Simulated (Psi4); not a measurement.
Psi4 input (wB97X-D/6-31G*):

```
memory 1500 MB

molecule {
0 2
O     0.25400600    0.26960200    0.01038300
H    -0.60530200   -0.16674500   -0.00407800
H     0.89953500   -0.44384500   -0.02398400
H    -2.32628400   -1.54622500   -0.05500100
symmetry c1
no_reorient
no_com
}

set {
  basis 6-31G*
  reference uks
  scf_type pk
  dft_radial_points 99
  dft_spherical_points 590
  e_convergence 1e-8
  d_convergence 1e-7
  maxiter 150
}

e = energy('wb97x-d')
print_out(f'\nFINAL {e:.10f} DIPOLE {variable("CURRENT DIPOLE")[0]:.6f} {variable("CURRENT DIPOLE")[1]:.6f} {variable("CURRENT DIPOLE")[2]:.6f}\n')
```

Output:

```
   => Loading Basis Set <=

    Name: 6-31G*
    Role: ORBITAL
    Keyword: BASIS
    atoms 1   entry O          line   145 file 6-31gs.gbs
    atoms 2-4 entry H          line    44 file 6-31gs.gbs

   => WB97X-D: Empirical Dispersion <=

    Chai and Head-Gordon Dispersion Correction
    Chai, J.-D.; Head-Gordon, M. (2010), J. Chem. Phys., 132: 6615-6620

        s6 =       1.000000

         ---------------------------------------------------------
                                   SCF
               by Justin Turney, Rob Parrish, Andy Simmonett
                          and Daniel G. A. Smith
                              UKS Reference
         ---------------------------------------------------------

  ==> Geometry <==

    Molecular point group: c1
    Full point group: C1

    Geometry (in Angstrom), charge = 0, multiplicity = 2:

       Center              X                  Y                   Z               Mass
    ------------   -----------------  -----------------  -----------------  -----------------
         O            0.254006000000     0.269602000000     0.010383000000    15.994914619570
         H           -0.605302000000    -0.166745000000    -0.004078000000     1.007825032230
         H            0.899535000000    -0.443845000000    -0.023984000000     1.007825032230
         H           -2.326284000000    -1.546225000000    -0.055001000000     1.007825032230

  Running in c1 symmetry.

  Rotational constants: A =     18.50725  B =      1.59578  C =      1.46911 [cm^-1]
  Rotational constants: A = 554833.26886  B =  47840.41447  C =  44042.82828 [MHz]
  Nuclear repulsion =   10.871704301952583

  Charge       = 0
  Multiplicity = 2
  Electrons    = 11
  Nalpha       = 6
  Nbeta        = 5

  ==> Algorithm <==

  SCF Algorithm Type is PK.
  DIIS enabled.
  MOM disabled.
  Fractional occupation disabled.
  Guess Type is SAD.
  Energy threshold   = 1.00e-08
  Density threshold  = 1.00e-07
  Integral threshold = 1.00e-12

  ==> Primary Basis <==

  Basis Set: 6-31G*
    Blend: 6-31G*
    Number of shells: 12
    Number of basis functions: 21
    Number of Cartesian functions: 21
    Spherical Harmonics?: false
    Max angular momentum: 2

  ==> DFT Potential <==

   => LibXC <=

    Version 7.1.2
    S. Lehtola, C. Steigemann, M. J. T. Oliveira, and M. A. L. Marques,  SoftwareX 7, 1–5 (2018) (10.1016/j.softx.2017.11.002)

   => Composite Functional: WB97X-D <=

    wB97X-D Hyb-GGA Exchange-Correlation Functional

    J.-D. Chai and M. Head-Gordon,  Phys. Chem. Chem. Phys. 10, 6615–6620 (2008) (10.1039/B810189B)

    Deriv               =              1
    GGA                 =           TRUE
    Meta                =          FALSE

    Exchange Hybrid     =           TRUE
    MP2 Hybrid          =          FALSE

   => Exchange-Correlation Functionals <=

    1.0000   wB97X-D range-separated functional

   => Exact (HF) Exchange <=

    0.7780            HF,LR [omega = 0.2000]
    0.2220               HF

   => LibXC Density Thresholds  <==

    XC_HYB_GGA_XC_WB97X_D:  1.00E-14

   => Molecular Quadrature <=

    Radial Scheme          =       TREUTLER
    Pruning Scheme         =           NONE
    Nuclear Scheme         =       TREUTLER

    Blocking Scheme        =         OCTREE
    BS radius alpha        =              1
    Pruning alpha          =              1
    Radial Points          =             99
    Spherical Points       =            590
    Total Points           =         226026
    Total Blocks           =           1711
    Max Points             =            256
    Max Functions          =             21
    Weights Tolerance      =       1.00E-15

  ==> Integral Setup <==

  Using in-core PK algorithm.
   Calculation information:
      Number of atoms:                   4
      Number of AO shells:              12
      Number of primitives:             27
      Number of atomic orbitals:        21
      Number of basis functions:        21

      Integral cutoff                 1.00e-12
      Number of threads:                 1

  Performing in-core PK
  Using 80388 doubles for integral storage.
  We computed 3066 shell quartets total.
  Whereas there are 3081 unique shell quartets.

  Computing range-separated integrals for PK
  We computed 3066 wK shell quartets total.
  Whereas there are 3081 wK unique shell quartets.

  ==> DiskJK: Disk-Based J/K Matrices <==

    J tasked:                  Yes
    K tasked:                  Yes
    wK tasked:                 Yes
    Omega:               2.000E-01
    Schwarz Cutoff:          1E-12


  Cached 100.0% of DFT collocation blocks in 0.126 [GiB].

  Minimum eigenvalue in the overlap matrix is 2.1079794168E-02.
  Reciprocal condition number of the overlap matrix is 4.5178848834E-03.
    Using symmetric orthogonalization.

  ==> Pre-Iterations <==

  SCF Guess: Superposition of Atomic Densities via on-the-fly atomic UHF (no occupation information).

   -------------------------
    Irrep   Nso     Nmo
   -------------------------
     A         21      21
   -------------------------
    Total      21      21
   -------------------------

  ==> Iterations <==

                        Total Energy        Delta E     RMS |[F,P]|

   @UKS iter SAD:   -76.41125979798757   -7.64113e+01   0.00000e+00
   @UKS iter   1:   -76.76081275405183   -3.49553e-01   2.70301e-02 ADIIS/DIIS
   @UKS iter   2:   -76.76807034533159   -7.25759e-03   2.79190e-02 ADIIS/DIIS
   @UKS iter   3:   -76.88615187742272   -1.18082e-01   8.46356e-04 ADIIS/DIIS
   @UKS iter   4:   -76.88645157468285   -2.99697e-04   2.08120e-04 ADIIS/DIIS
   @UKS iter   5:   -76.88647705987108   -2.54852e-05   6.64334e-05 DIIS
   @UKS iter   6:   -76.88648177405787   -4.71419e-06   2.88511e-05 DIIS
   @UKS iter   7:   -76.88648286351153   -1.08945e-06   9.55384e-06 DIIS
   @UKS iter   8:   -76.88648298365685   -1.20145e-07   2.23956e-06 DIIS
   @UKS iter   9:   -76.88648298783198   -4.17513e-09   4.29964e-07 DIIS
   @UKS iter  10:   -76.88648298791921   -8.72262e-11   7.03979e-08 DIIS
  Energy and wave function converged.

  ==> Post-Iterations <==

   Electrons on quadrature grid:
      Nalpha   =    5.9999999873 ; deviation = -1.265e-08
      Nbeta    =    4.9999999882 ; deviation = -1.180e-08
      Ntotal   =   10.9999999756 ; deviation = -2.445e-08

   @Spin Contamination Metric:   2.571654362E-05
   @S^2 Expected:                7.500000000E-01
   @S^2 Observed:                7.500257165E-01
   @S   Expected:                5.000000000E-01
   @S   Observed:                5.000000000E-01

    Orbital Energies [Eh]
    ---------------------

    Alpha Occupied:

       1A    -19.256777     2A     -1.097294     3A     -0.608278
       4A     -0.459630     5A     -0.421197     6A     -0.377335

    Alpha Virtual:

       7A      0.168715     8A      0.258419     9A      0.816599
      10A      0.883099    11A      0.965067    12A      0.986569
      13A      0.999887    14A      1.185212    15A      1.311444
      16A      1.821659    17A      1.833256    18A      1.870779
      19A      2.384176    20A      2.685071    21A      3.690548

    Beta Occupied:

       1A    -19.256538     2A     -1.096660     3A     -0.607215
       4A     -0.455598     5A     -0.377070

    Beta Virtual:

       6A      0.145707     7A      0.224154     8A      0.375356
       9A      0.883180    10A      0.965988    11A      0.986702
      12A      0.991920    13A      1.180230    14A      1.273640
      15A      1.420304    16A      1.822256    17A      1.833479
      18A      1.871057    19A      2.384761    20A      2.685313
      21A      3.693632

    Final Occupation by Irrep:
              A
    DOCC [     5 ]
    SOCC [     1 ]
    NA   [     6 ]
    NB   [     5 ]

  @UKS Final Energy:   -76.88648298791921

   => Energetics <=

    Nuclear Repulsion Energy =             10.8717043019525832
    One-Electron Energy =                -126.9963711296968256
    Two-Electron Energy =                  45.8915566067125908
    DFT Exchange-Correlation Energy =      -6.6530462249435525
    Empirical Dispersion Energy =          -0.0003265419439894
    VV10 Nonlocal Energy =                  0.0000000000000000
    Total Energy =                        -76.8864829879192087

  UHF NO Occupations:
  HONO-2 :    4  A 1.9999999
  HONO-1 :    5  A 1.9999874
  HONO-0 :    6  A 1.0000000
  LUNO+0 :    7  A 0.0000126
  LUNO+1 :    8  A 0.0000001
  LUNO+2 :    9  A 0.0000001
  LUNO+3 :   10  A 0.0000000

Computation Completed

Properties will be evaluated at   0.000000,   0.000000,   0.000000 [a0]

Properties computed using the SCF density matrix

 Multipole Moments:

 ------------------------------------------------------------------------------------
     Multipole            Electronic (a.u.)      Nuclear  (a.u.)        Total (a.u.)
 ------------------------------------------------------------------------------------

 L = 1.  Multiply by 2.5417464519 to convert [e a0] to [Debye]
 Dipole X            :         -0.1877047           -0.0000057           -0.1877103
 Dipole Y            :         -0.8495025            0.0000019           -0.8495006
 Dipole Z            :         -0.0359217            0.0000019           -0.0359199
 Magnitude           :                                                    0.8707334

 ------------------------------------------------------------------------------------

FINAL -76.8864829879 DIPOLE -0.187710 -0.849501 -0.035920

*** Psi4 exiting successfully. Buy a developer a beer!
```

The geometry given is a B3LYP-D3(BJ)/def2-TZVP minimum.
